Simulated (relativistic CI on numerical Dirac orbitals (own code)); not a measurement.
**Ac4+: q coefficients and field-shift factors**

Calculated at this level of theory: Dirac-Coulomb-Breit CI, orbitals from a KLI potential per configuration, valence Slater integrals scaled by 0.85, P86 correlation energy added to each configuration, derivatives by finite differences, QED left out (own radial code, finite nucleus).

Configuration list (outside the closed core [Xe] 4f14 5d10): 6s²6p⁵, 6s²6p⁴6d, 6s6p⁶, 6s²6p⁴5f, 6s²6p⁴6f, 6s²6p⁴7s. Double excitations out of closed p, d and f shells are left out; levels of such configurations are missing from the list, as are those of other unlisted configurations, and high levels can miss mixing partners.

With x = (α/α₀)² − 1 an excitation energy changes as ω = ω₀ + qx; K = 2q/ω₀ is the relative enhancement. Terms are leading LS components, so labels can repeat. The field-shift factor is F = δν/δ⟨r²⟩ for the transition from the lowest level.

Lowest level 6s²6p⁵ ²P°3/2.

| Level | ω₀ (cm⁻¹) | q (cm⁻¹) | F (GHz/fm²) |
| --- | --- | --- | --- |
| 6s²6p⁵ ²P°1/2 | 59966.4 | 85570 | -35.4 |
| 6s²6p⁴5f ⁴F°5/2 | 147659.6 | 33880 | -7.73 |
| 6s²6p⁴5f ⁴F°7/2 | 148489.2 | 35310 | -7.71 |
| 6s²6p⁴5f ²D°3/2 | 150109.2 | 33620 | -7.31 |
| 6s²6p⁴5f ⁴F°9/2 | 150766.2 | 36140 | -6.83 |
| 6s²6p⁴5f ⁴G°11/2 | 154720.2 | 33380 | -5.01 |
| 6s²6p⁴6d ⁴D3/2 | 155297.4 | 1199 | 19.9 |
| 6s²6p⁴5f ²G°9/2 | 155419.9 | 32740 | -6.51 |
| 6s²6p⁴5f ⁴D°1/2 | 155438.4 | 32840 | -7.01 |
| 6s²6p⁴6d ⁴D5/2 | 156029.3 | 3036 | 19.3 |
| 6s²6p⁴6d ²P1/2 | 157226.1 | 4256 | 8.89 |
| 6s²6p⁴6d ⁴D7/2 | 158718.2 | 4927 | 20.1 |
| 6s²6p⁴5f ⁴D°3/2 | 160940.8 | 34810 | -5.69 |
| 6s²6p⁴5f ²F°5/2 | 161971.2 | 35550 | -6.48 |
| 6s²6p⁴6d ²P1/2 | 162885.8 | 23670 | -44.8 |
| 6s²6p⁴6d ⁴F9/2 | 163114.9 | 3839 | 22.1 |
| 6s²6p⁴6d ²F7/2 | 164397.3 | 1393 | 21.1 |
| 6s²6p⁴5f ²F°7/2 | 166404.6 | 36350 | -6.69 |
| 6s²6p⁴6d ²D3/2 | 170828.6 | -608.1 | 33.3 |
| 6s²6p⁴5f ²F°5/2 | 172761.5 | 37630 | -7.65 |
| 6s²6p⁴5f ²F°7/2 | 172834.8 | 37900 | -6.28 |
| 6s²6p⁴6d ²D5/2 | 178931.4 | -6351 | 55.3 |
| 6s²6p⁴6d ²D3/2 | 183450.5 | -4119 | 51.7 |

At this charge configurations can still be misplaced by up to about 7 % of their energy. Levels and lines within the n = 5 or 6 shells can be off by up to 10 % or somewhat more, and those that change n by about 2 %, since core polarisation is missing. Levels that differ in their count of f electrons can be misplaced by several ten thousand cm⁻¹, since the correlation energy of f electrons is missing or only estimated; rates across such gaps can be off by orders of magnitude.

Which transition from the lowest level has the largest |K|?

6s²6p⁵ ²P°1/2 at 59966.4 cm⁻¹, K = 2.85.
